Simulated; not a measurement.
The input (input.yaml):

```yaml
crystal:
  periodic: [false, false, false]
  atoms:
    - { symbol: C, position_ang: [0.457615, -2.116341, -0.66652] }
    - { symbol: C, position_ang: [1.060606, -1.175671, 0.086038] }
    - { symbol: C, position_ang: [0.999674, 0.343592, -0.128288] }
    - { symbol: C, position_ang: [0.522678, 0.746424, -1.559388] }
    - { symbol: Si, position_ang: [-0.125545, 1.110793, 1.211369] }
    - { symbol: C, position_ang: [-1.854581, 0.359938, 1.099078] }
    - { symbol: H, position_ang: [-0.130974, -1.871508, -1.56524] }
    - { symbol: H, position_ang: [0.536837, -3.187167, -0.414219] }
    - { symbol: H, position_ang: [1.637946, -1.493595, 0.977711] }
    - { symbol: H, position_ang: [2.025624, 0.74784, 0.025667] }
    - { symbol: H, position_ang: [0.591703, 1.844263, -1.694582] }
    - { symbol: H, position_ang: [-0.529919, 0.44694, -1.731846] }
    - { symbol: H, position_ang: [1.14736, 0.260234, -2.335326] }
    - { symbol: H, position_ang: [0.459003, 0.854198, 2.522609] }
    - { symbol: H, position_ang: [-0.178233, 2.554547, 1.006636] }
    - { symbol: H, position_ang: [-1.92338, -0.332872, 0.240919] }
    - { symbol: H, position_ang: [-2.103988, -0.215698, 2.007965] }
    - { symbol: H, position_ang: [-2.630125, 1.135581, 0.969215] }
basis:
  gaussian: { orbitals: STO-3G }
hamiltonian:
  xc: revpbe
  dispersion: d4
phonons: {}
```

Launched with:

```bash
$ dft run input.yaml --threads 1 --pin off --max-ram 2048MiB --backend cpu --events-out ev --progress --plain --runs-dir out
```

Hardware: 1 thread of Arm Neoverse N1 (shared host).

Question: Roughly how long does this run take, and how much memory?

Answer: 8.7 min, with a peak of 0.11 GiB, for 0 ionic steps.
